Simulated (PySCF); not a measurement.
These are PBE-D3(BJ)/def2-TZVP // B3LYP-D3(BJ)/def2-SVP run with PySCF 2.14.0 values and carry that method's errors. Gas-phase values, no solvent. One relaxed conformer stands for a flexible species; it need not be the lowest. Excitations are Tamm–Dancoff values on a coarser integration grid. The basis has no diffuse functions, so Rydberg states are missing or too high.

Reference species (SMILES): `O=c1cc[nH]cc1` (neutral, multiplicity 1).

* **S1 oscillator strength**: 0.000
* **HOMO**: -4.93 eV
* **S1 excitation (TDA)**: 3.49 eV

Changed species: `Oc1ccncc1` (H–O–C–C torsion 0°).

Problem. Predict the effect on the S1 oscillator strength, HOMO and S1 excitation (TDA).

Solution. the S1 oscillator strength hardly moves; the HOMO falls by 0.91 eV, to -5.84 eV; the S1 excitation (TDA) increases by 0.91 eV, to 4.40 eV.
